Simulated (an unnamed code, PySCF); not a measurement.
In(H)2(Me)(AsH3) (CH8AsIn), SMILES [AsH3].[InH2][CH3] (of its parts, which are bonded in the computed structure), neutral, multiplicity 1. Atoms are numbered in the order given.

```xyz
11

In    -0.8074    -0.0039     1.0296
H     -0.2410    -1.3452     1.9983
H     -2.3267    -0.1554     0.1770
C      0.1331     1.9676     1.2403
H     -0.3180     2.4957     2.0954
H     -0.0255     2.5786     0.3391
H      1.2128     1.8718     1.4285
As     0.8363    -0.7942    -1.3667
H      2.3529    -0.8571    -1.2811
H      0.7983     0.0328    -2.6419
H      0.6724    -2.1378    -2.0580
```
Charge 0, spin multiplicity 1.

Coordinates come from a B3LYP-D3(BJ)/def2-SVP optimisation. The structure was generated by enumeration; whether it is a known compound was not checked. The def2 effective core potentials stand for the cores of In; spin–orbit coupling is left out.

Two levels are set side by side: PBE-D3(BJ)/def2-SVP (unnamed code) and B3LYP-D3(BJ)/def2-SVP (unnamed code). Each level has its own optimised geometry; the coordinates shown are those of the second. Frequencies come from the Hessian of PySCF at each geometry. Differences are taken from unrounded values.

```
quantity                            B3LYP-D3(BJ)
----------------------------------  ------------
mean bond length (Å)                       1.657
bond In1–C4 (Å)                            2.194
bond In1–As8 (Å)                           3.011
bond In1–H2 (Å)                            1.749
bond In1–H3 (Å)                            1.749
bond C4–H5 (Å)                             1.102
bond C4–H6 (Å)                             1.100
bond C4–H7 (Å)                             1.100
bond As8–H9 (Å)                            1.520
bond As8–H10 (Å)                           1.520
bond As8–H11 (Å)                           1.520
highest harmonic wavenumber (cm⁻¹)          3140
mean harmonic wavenumber (cm⁻¹)             1139
zero-point energy (kcal/mol)               43.95
```

### Question
What does PBE-D3(BJ) give, and how far is it from B3LYP-D3(BJ)? (Estimate from the structure and the level; the computed values follow.)

### Answer

```tsv
quantity	PBE-D3(BJ)	PBE-D3(BJ) minus B3LYP-D3(BJ)
mean bond length (Å)	1.658	0.001
bond In1–C4 (Å)	2.194	0.000
bond In1–As8 (Å)	2.960	-0.051
bond In1–H2 (Å)	1.756	0.007
bond In1–H3 (Å)	1.756	0.007
bond C4–H5 (Å)	1.109	0.007
bond C4–H6 (Å)	1.107	0.007
bond C4–H7 (Å)	1.107	0.007
bond As8–H9 (Å)	1.530	0.010
bond As8–H10 (Å)	1.530	0.010
bond As8–H11 (Å)	1.530	0.010
highest harmonic wavenumber (cm⁻¹)	3096	-44
mean harmonic wavenumber (cm⁻¹)	1111	-28
zero-point energy (kcal/mol)	42.88	-1.07
```
